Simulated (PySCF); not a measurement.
PBE against PBE0 for molecules with a metal or metalloid centre: HOMO–LUMO gap of the Kohn–Sham levels.

Values in eV, from PySCF. Where two bases are given, the first is that of PBE. PBE0 is a level with its own limits.

| system | basis | PBE | PBE0 | PBE − PBE0 |
|---|---|---|---|---|
| C[Si](C)(C)[CH2][GeH3] singlet | def2-SVP | 7.13 | 9.18 | -2.06 |
| Pb(H)(SiH3) singlet | def2-TZVP | 1.69 | 3.32 | -1.64 |
| In(Cl)2(Br) singlet | def2-TZVP | 3.71 | 5.86 | -2.14 |
| Se(OMe)(SH) singlet | def2-TZVP | 3.62 | 5.75 | -2.13 |
| Zr(O)2 singlet | def2-TZVP | 1.74 | 3.86 | -2.12 |
| Al(H)2(OSiMe3) singlet | def2-SVP | 4.81 | 6.96 | -2.16 |
| B(H)2(Br) singlet | def2-TZVP | 3.96 | 6.21 | -2.25 |
| B(OMe)(OSiH3)2 singlet | def2-TZVP | 6.17 | 8.56 | -2.39 |
| Ga(OH)3(HOMe) singlet | def2-TZVP | 5.44 | 8.12 | -2.68 |
| O[Si](O)(O)O[SiH2]O[SiH2]Cl singlet | def2-TZVP | 6.50 | 8.81 | -2.31 |
| Sn(Br)3(NH2) singlet | def2-TZVP | 3.29 | 5.50 | -2.22 |
| Hf(I)4 singlet | def2-TZVP | 3.52 | 5.27 | -1.75 |
| C[SiH2]OB(O)O singlet | def2-TZVP | 6.83 | 9.15 | -2.32 |
| Si(SMe)4 singlet | def2-SVP | 5.09 | 7.22 | -2.14 |
| F[SiH2]C[Si](Cl)(Cl)Cl singlet | def2-TZVP | 6.56 | 8.90 | -2.35 |
| B(OH)2(SiH3) singlet | def2-TZVP | 6.14 | 8.33 | -2.19 |
| C[SiH2]O[SiH2]C singlet | def2-TZVP | 6.48 | 8.72 | -2.24 |
| Te(F)(OSiH3) singlet | def2-TZVP | 2.00 | 4.04 | -2.04 |
| Si(H)2(OH)(SMe) singlet | def2-TZVP | 4.82 | 6.93 | -2.11 |
| Te(H)(NMe2) singlet | def2-TZVP | 3.10 | 5.12 | -2.02 |
| C[Si](C)(C)C#C[SiH3] singlet | def2-SVP | 5.57 | 7.68 | -2.11 |
| Cl[SiH2]/C=C/[SiH2]Cl singlet | def2-TZVP | 4.55 | 6.78 | -2.23 |
| Si(CF3)(F)(Me)2 singlet | def2-TZVP | 7.23 | 9.76 | -2.52 |
| Si(H)(Me)(OMe)(NH2) singlet | def2-TZVP | 6.01 | 8.31 | -2.31 |

Question: What do these rows say about the size and sign of the difference from PBE0?

Answer: The mean difference from PBE0 is -2.18 eV (median -2.17) and the mean absolute one 2.18 eV (median 2.17); PBE lies above in 0 and below in 24 of 24 cases. It is closest for Pb(H)(SiH3) singlet (-1.64), Hf(I)4 singlet (-1.75), Te(H)(NMe2) singlet (-2.02) and furthest off for Ga(OH)3(HOMe) singlet (-2.68), Si(CF3)(F)(Me)2 singlet (-2.52), B(OMe)(OSiH3)2 singlet (-2.39).
